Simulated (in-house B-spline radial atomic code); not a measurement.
**Ionising Bk with different functionals**

Computed with an all-electron radial atomic-structure program (B-spline basis): four-component Dirac-Coulomb Hamiltonian, Fermi nucleus of rms radius 5.81532 fm, spin-restricted, spherical fractional occupations for the functionals, and exact exchange of hybrids averaged over the configuration. The ionisation energy is the difference of two self-consistent energies, [Rn] 5f9 7s2 → [Rn] 5f9 7s1, without Breit or QED terms; ε is the level of the shell that loses the electron (mean over j).

```csv
method,rung,ΔSCF (eV),-ε(7s) (eV)
BHandHLYP,global hybrid,6.08,4.89
B97-1,global hybrid,6.31,4.31
CAM-B3LYP,range-separated hybrid,6.31,5.38
LC-wPBE,range-separated hybrid,6.04,6.14
```

**Question.** Among the functionals, which spreads more, the ΔSCF values or the orbital energies?

**Answer.** The orbital energies: ΔSCF values span about 0.27 eV and the orbital energies 1.83 eV; here energy differences depend much less on the functional than eigenvalues do.

**Question.** How do they compare with the NIST value?

**Answer.** NIST lists 6.198 eV (measured, ground level to ground level). Errors run from -0.15 to +0.11 eV; B97-1 is closest (+0.11 eV), but part of that can be cancellation, since the calculations leave out Breit-QED terms, spin polarisation, the choice among j levels, multiplet and fine-structure energies.

Time and hardware: 4 timed runs behind this needed 6.3 to 37 s of wall time each, on one thread (processor not recorded).
